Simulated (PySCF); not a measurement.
NICS in isomers of C8H7N.

Definitions: NICS(0) = −σiso at the ring centroid; NICS(1) = −σiso and NICS(1)zz = −σzz at ±1 Å along the ring normal z. Level: GIAO PBE0/pcSseg-1 (PySCF, non-relativistic, gas phase) on the GFN2-xTB geometries, one conformer each. Atom numbers follow the mapped SMILES.

Problem. Order these rings by mean NICS(1)zz, lowest (most negative) first (ppm).
A. ring N5–C6–C7–C8–C9 in `[CH2:1]=[C:2]=[C:3]=[CH:4][n:5]1[cH:6][cH:7][cH:8][cH:9]1`
B. ring N5–C6–C7–C8–C9 in `[CH2:1]=[CH:2][C:3]#[C:4][n:5]1[cH:6][cH:7][cH:8][cH:9]1`
C. ring C4–C5–C6–C7–C8–C9 in `[N:1]#[C:2][CH2:3][c:4]1[cH:5][cH:6][cH:7][cH:8][cH:9]1`
D. ring C3–C4–C5–C6–C7 in `[N:1]#[C:2][C:3]1=[CH:4][CH:5]=[CH:6][C:7]12[CH2:8][CH2:9]2`
E. ring C1–C2–C3–C4–C8–C9 in `[cH:1]1[cH:2][cH:3][c:4]2[nH:5][cH:6][cH:7][c:8]2[cH:9]1`

Solution. E (-30.4), C (-28.9), B (-26.9), A (-25.1), D (-13.8).

| SMILES | ring | NICS(0) | NICS(1) | NICS(1)zz | HOMA | rms pucker (Å) | ring atoms with four or more neighbours |
| --- | --- | --- | --- | --- | --- | --- | --- |
| c1ccc2[nH]ccc2c1 | 6-membered carbocycle; formal bonds all aromatic | -10.3 | -12.0 | -30.4 | 0.95 | 0.00 | 0 |
| N#CCc1ccccc1 | 6-membered carbocycle; formal bonds all aromatic | -8.7 | -11.3 | -28.9 | 1.00 | 0.00 | 0 |
| C=CC#Cn1cccc1 | 5-membered ring with N; formal bonds all aromatic | -13.3 | -10.3 | -26.9 | 0.85 | 0.00 | 0 |
| C=C=C=Cn1cccc1 | 5-membered ring with N; formal bonds all aromatic | -11.3 | -9.7 | -25.1 | 0.86 | 0.00 | 0 |
| N#CC1=CC=CC12CC2 | 5-membered carbocycle; formal bonds 2 double, 3 single | -4.8 | -6.4 | -13.8 | – | 0.00 | 1 |

NICS(0) gives another order. The isotropic NICS(1) gives the same order. Over the 4 rings with a HOMA value its correlation coefficient with NICS(1)zz is -0.79. HOMA uses Krygowski's 1993 parameters; it is left out where a ring has a four-coordinate atom, a triple bond, no multiple bond or a kind of bond without parameters. NICS(1) and NICS(1)zz are means over the two faces.

Cost: 5 timed runs behind this (PBE0/pcSseg-1 NMR shielding; inputs of 16 atoms) took 22 to 46 s of wall time each (median 27 s), on one thread of Arm Neoverse V2 (where recorded). Some hosts were shared with other jobs, which can slow a run.
